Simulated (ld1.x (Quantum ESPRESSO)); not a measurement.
**Pseudopotential generation for Ce: TM, PBE, scalar-relativistic.**

ld1.x (Quantum ESPRESSO) 7.5 was run on this input:

```
&input
   title='Ce', zed=58., rel=1, dft='PBE', iswitch=3,
   config='[Xe] 4f1 5d1 6s1 6p0',
   nld=3, rlderiv=2.50, eminld=-5.0, emaxld=5.0, deld=0.02
 /
 &inputp
   pseudotype=2, tm=.true., lloc=2,
   nlcc=.true., new_core_ps=.true.,
   file_pseudopw='Ce.UPF', file_wfcaegen='ae.wfc', file_wfcncgen='nc.wfc', file_beta='beta', file_chi='chi'
 /
3
5S  1  0   2.00   0.00  2.30  2.30  0.0
5P  2  1   6.00   0.00  2.20  2.20  0.0
5D  3  2   1.00   0.00  2.25  2.25  0.0
 &test
   configts(1)='5s2 5p6 5d1 6s1 6p0'
 /
```

Command:

```bash
ld1.x < Ce.in > Ce.out
```

Output (shortened: banner, matrices, multipoles, cross overlaps and the repeated all-electron block are left out):

```
[... start of the log left out ...]
     --------------------- Generating NC pseudopotential ---------------------

      Generating local pot.: lloc=2, matching radius rcloc =   2.2500

      Computing core charge for nlcc:

       r > 1.12 : true rho core
      Core charge pseudized with two Bessel functions
      Integrated core pseudo-charge :  22.30

      Wfc   5S  rcut= 2.315  Using Troullier-Martins method

      Wfc   5P  rcut= 2.202  Using Troullier-Martins method

       Warning: n=2, l=0 expected 1 nodes, found 2
       Setting wfc to zero for this iteration
       (This warning will only be printed once per wavefunction)

     ------------------- End of pseudopotential generation -------------------

     Computing logarithmic derivative in   2.51137

       Warning: n=1, l=0 expected 0 nodes, found 1
       Setting wfc to zero for this iteration
       (This warning will only be printed once per wavefunction)

       Warning: n=2, l=1 expected 0 nodes, found 1
       Setting wfc to zero for this iteration
       (This warning will only be printed once per wavefunction)

 %%%%%%%%%%%%%%%%%%%%%%%%%%%%%%%%%%%%%%%%%%%%%%%%%%%%%%%%%%%%%%%%%%%%%%%%%%%%%%
     Error in routine run_pseudo (1):
     Errors in PS-KS equation
 %%%%%%%%%%%%%%%%%%%%%%%%%%%%%%%%%%%%%%%%%%%%%%%%%%%%%%%%%%%%%%%%%%%%%%%%%%%%%%

     stopping ...
```

The run stopped because the pseudo-atom solver did not find the valence states with the expected number of nodes, which is the usual sign of a ghost state.

The run took about 0.57 s on one core of a shared server CPU.
